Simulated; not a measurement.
Input:

Input:
```yaml
crystal:
  periodic: [false, false, false]
  atoms:
    - {symbol: Mg, position_ang: [-0.00000000, -0.00000000, -0.75868323]}
    - {symbol: F, position_ang: [0.00000000, 0.00000000, 1.01157765]}
basis:
  gaussian:
    orbitals: def2-TZVPD
hamiltonian:
  xc: {name: B2GP-PLYP}
magnetization: {spin_polarized: true, initial_magnetization: 1}
correlation: {electrons: outside_noble_gas}
```

Q: Predict the final energy.

A: -299.78668 Eh (B2GP-PLYP/def2-TZVPD). The basis has 75 functions.
